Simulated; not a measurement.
`COB[SiH2][SiH3]` + `CBS` → `CBS[SiH3]` + `COB[SiH3]`  (cleavage of the Si–Si bond)

Isolated molecules relaxed with PBE0-D4/def2-TZVP; ΔE leaves out vibrations. CCSD(T)/CBS is the MP2 limit (def2-TZVPP, def2-QZVPP) plus CCSD(T) − MP2 in def2-TZVPP, frozen cores. Functionals use def2-TZVPP. B3LYP here is the variant with VWN-RPA as its local correlation; programs differ in this. Each species was taken in one conformer, which may not be the lowest.

```csv
level,ΔE (kcal/mol),difference from CCSD(T)/CBS
PBE-D4,-7.0,3.2
B3LYP-D4,-9.4,0.8
ωB97M-V,-10.6,-0.4
B3LYP,-9.2,1.0
HF/def2-TZVPP,-12.2,-2.0
MP2/def2-TZVPP,-11.8,-1.6
CCSD(T)/def2-TZVPP,-9.6,0.6
HF/def2-QZVPP,-12.4,-2.2
MP2/def2-QZVPP,-12.2,-2.0
HF/CBS(def2),-12.4,-2.2
CCSD(T)/CBS,-10.2,0
```

Largest T1 diagnostic among the species: 0.015.

From PBE to PBE0 (25 % exact exchange), in def2-TZVPP and without D4, ΔE moves by −1.0 kcal/mol.

CCSD(T)/CBS has its own doubt, a few kJ/mol and more with outer-core shells, so smaller differences from it don't rank the levels.

Wall-clock times of runs on species here (8 to 14 atoms): PBE-D4/def2-TZVPP single point (4 runs), 2 to 4 s each; CCSD(T)/def2-TZVPP single point (4 runs), 24 s to 16 min each. They ran on 2 to 4 threads of various Arm Neoverse and Intel Xeon processors (where recorded). Some hosts were shared with other jobs. The program was a development build.
